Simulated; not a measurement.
Species: Pr3+. Configuration: [Xe] 4f2 (the NIST ground configuration).

Method: Dirac Kohn-Sham, SOGGA, spin-unpolarised, spherical densities, point nucleus; open shells fill j = l - 1/2 first; computed with a radial shooting solver on a logarithmic mesh with Libxc functionals.

Energy parts (hartree):
part                       energy
total                  -9237.3638
kinetic                 9936.5244
electron-nucleus      -22484.8603
Hartree                 3522.7986
exchange-correlation    -211.8265

Orbitals (lengths in bohr, moments of r in powers of bohr; <r^-3> diverges for s and p1/2; r(max) is where P^2 peaks):
| orbital | occ. | eigenvalue (hartree) | <1/r> | <r^-3> | r(max) | small-component weight |
|---|---|---|---|---|---|---|
| 1s1/2 | 2 | -1535.769 | 64.68 | - | 0.01542 | 4.78e-02 |
| 2s1/2 | 2 | -247.8993 | 15.28 | - | 0.08743 | 1.04e-02 |
| 2p1/2 | 2 | -234.3662 | 15.26 | - | 0.06652 | 1.04e-02 |
| 2p3/2 | 4 | -216.6575 | 13.77 | 7506 | 0.07187 | 9.80e-03 |
| 3s1/2 | 2 | -54.37158 | 5.523 | - | 0.2494 | 3.21e-03 |
| 3p1/2 | 2 | -48.61581 | 5.437 | - | 0.2362 | 3.15e-03 |
| 3p3/2 | 4 | -45.10847 | 5.064 | 1528 | 0.2477 | 2.97e-03 |
| 3d3/2 | 4 | -35.05857 | 4.933 | 251.7 | 0.1986 | 2.85e-03 |
| 3d5/2 | 6 | -34.30264 | 4.838 | 228.1 | 0.2019 | 2.80e-03 |
| 4s1/2 | 2 | -11.69296 | 2.296 | - | 0.5790 | 9.97e-04 |
| 4p1/2 | 2 | -9.53688 | 2.192 | - | 0.5873 | 9.29e-04 |
| 4p3/2 | 4 | -8.77602 | 2.068 | 332.4 | 0.6120 | 8.69e-04 |
| 4d3/2 | 4 | -5.23183 | 1.851 | 45.67 | 0.6299 | 7.22e-04 |
| 4d5/2 | 6 | -5.09753 | 1.820 | 40.96 | 0.6380 | 7.06e-04 |
| 4f5/2 | 2 | -1.09785 | 1.292 | 5.017 | 0.6749 | 3.83e-04 |
| 4f7/2 | 0 | -1.08315 | 1.281 | 4.879 | 0.6796 | 3.77e-04 |
| 5s1/2 | 2 | -2.40476 | 0.9062 | - | 1.336 | 2.25e-04 |
| 5p1/2 | 2 | -1.80449 | 0.8086 | - | 1.454 | 1.83e-04 |
| 5p3/2 | 4 | -1.68889 | 0.7675 | 50.31 | 1.519 | 1.69e-04 |
| 5d3/2 | 0 | -0.88078 | 0.5628 | 4.331 | 1.940 | 9.51e-05 |
| 5d5/2 | 0 | -0.86820 | 0.5549 | 3.882 | 1.966 | 9.29e-05 |
| 6s1/2 | 0 | -0.76323 | 0.3876 | - | 3.118 | 5.40e-05 |

The highest occupied level is 4f5/2 at -29.874 eV. The density falls to 0.001 e/bohr^3 at r = 3.42 bohr. Summed over all electrons, <r^2> = 37.82 bohr^2, which gives a Langevin (diamagnetic) susceptibility term of -30 x 10^-6 cm^3/mol. For comparison, the ionisation energy in NIST's Atomic Spectra Database is 38.98 eV (semi-empirical). In exact Kohn-Sham theory the highest level is minus the ionisation energy, but local and semilocal functionals leave it too shallow, through self-interaction and a potential that decays too fast; potentials with the right tail come closer.

Beside tabulated values, note that spin-unpolarised runs miss the spin-polarisation part of the exchange energy of open shells.

Time and hardware: the run behind this took 0.15 s on one thread (processor not recorded).
